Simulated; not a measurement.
cis-FeH2(CO)4 (C4H2FeO4). The state is a singlet with charge 0. Geometry B3LYP-D4/def2-SVP, basis def2-TZVP.

```json
{"run": "A", "HOMO (eV)": "-7.14", "LUMO (eV)": "-1.85"}
{"run": "B", "HOMO (eV)": "-11.10", "LUMO (eV)": "2.05"}
{"run": "C", "HOMO (eV)": "-6.77", "LUMO (eV)": "-1.92"}
{"run": "D", "HOMO (eV)": "-6.86", "LUMO (eV)": "-2.02"}
{"run": "E", "HOMO (eV)": "-8.31", "LUMO (eV)": "-0.80"}
```

No other spin state of charge 0 was run.

Task: The runs used HF, PBE, PBE0, r2SCAN, revPBE. Estimate which is which.

Result: A r2SCAN (0 % exact exchange); B HF (100 % exact exchange); C revPBE (0 % exact exchange); D PBE (0 % exact exchange); E PBE0 (25 % exact exchange). Exact exchange lowers occupied and raises empty levels; among semilocal functionals meta-GGAs tend to open the gap a little, and such runs are hard to tell apart. The gap grows from 4.84 eV (PBE) to 13.14 eV (HF).

Cost: 5 timed runs behind this (inputs of 11 atoms) took 3.9 to 8 s of wall time each (median 7 s), on 4 threads of Arm Neoverse V1. The hosts were shared, so the times are rough. The program was a development build.
